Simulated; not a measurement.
**Reading a saddle point**

A first-order saddle point of CH$_{8}$NOSi, doublet, PBE0-D4/def2-TZVP, with one imaginary mode of 332i cm⁻¹:

H1  (-0.132, 0.147, 1.126)
Si2  (1.329, 0.484, 0.734)
N3  (1.782, -0.091, -0.817)
O4  (-1.548, -0.528, 1.061)
C5  (-2.002, -0.310, -0.218)
H6  (2.209, -0.147, 1.751)
H7  (1.470, 1.965, 0.729)
H8  (1.908, -1.076, -0.986)
H9  (1.489, 0.391, -1.651)
H10  (-2.959, -0.850, -0.295)
H11  (-1.342, -0.734, -0.990)
H12  (-2.203, 0.747, -0.444)
(Å)

Basis: def2-TZVPP and def2-QZVPP; cores frozen in the correlated methods; orbitals are unrestricted. Extrapolation: Hartree–Fock as exp(−7.88 √X), correlation as X^−2.97.

**Question.** Which contacts change along the imaginary mode, and what lies on either side? (Judge from chemistry; the calculation decides.)

**Answer.** By the calculation: The step is SiNH₅ ([NH2][SiH3]) + CH₃O ([CH3][O]) → SiNH₄ ([NH2][SiH2]) + CH₄O ([CH3][OH]), with the molecules in contact on both sides. Shortening one way: H1–O4; lengthening the same way: H1–Si2.
```
  pair  one side (Å)  saddle (Å)  other side (Å)
 H1–O4          4.12        1.57            0.96
H1–Si2          1.50        1.55            3.70
```

**Question.** Which side is lower, and how far does the saddle lie above each? (To be estimated.)

**Answer.** The calculation gives: The side with H1–O4 short is lower by 0.828 eV; the saddle lies 1.143 eV above it and 0.315 eV above the other (CCSD(T) at an estimated basis limit (MP2 extrapolated from triple and quadruple zeta, plus CCSD(T) − MP2 in triple zeta); electronic energies).

No T1 diagnostic of these runs exceeds 0.021. ⟨S²⟩ of the unrestricted Hartree–Fock references: 0.76 to 0.77 (a pure state has 0.75).

Radical steps of this kind take place in plasma deposition and etching.

Labels in which every atom is bracketed show which atoms are joined, not bond orders.

For scale, one of the runs: CCSD(T)/def2-TZVPP, 247 basis functions, launched by `dft run in.yaml --threads 8 --pin off --events-out ev --progress --plain --max-ram 19148MiB`. Hardware: 8 CPU threads of an AMD EPYC 7B13, shared host. Wall time 3.5 min; peak host memory 14 GiB.
